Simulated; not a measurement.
Family: mixed sandwiches, spin qubits among them. All species are isolated molecules in the gas phase. Each species was relaxed from one start; no search for lower structures was made at this level. Multiplicities of some members were assumed. In the def2 sets, heavy atoms carry core potentials.

The HOMO–LUMO gap from two functionals at the same geometries (r2SCAN-D4/def2-SVP), both: PBE-D3(BJ)/def2-TZVP and B3LYP-D3(BJ)/def2-TZVP. B3LYP has the VWN-RPA correlation part, as in Gaussian.

```csv
species,PBE-D3(BJ)/def2-TZVP (eV),B3LYP-D3(BJ)/def2-TZVP (eV)
CpTi(C7H7) (troticene),1.68,3.39
CpCr(C7H7),1.74,4.02
CpCo(C4H4),3.13,5.51
CpSc(cot),3.21,4.70
CpY(cot),3.56,4.87
[CpFe(C6H6)]+,2.99,5.59
```

Over these rows, drawn at random from the members with no instability flagged (it was tested for open shells, ions and some series alone), PBE minus B3LYP-D3(BJ): mean -1.96 eV, from -2.60 eV to -1.31 eV.
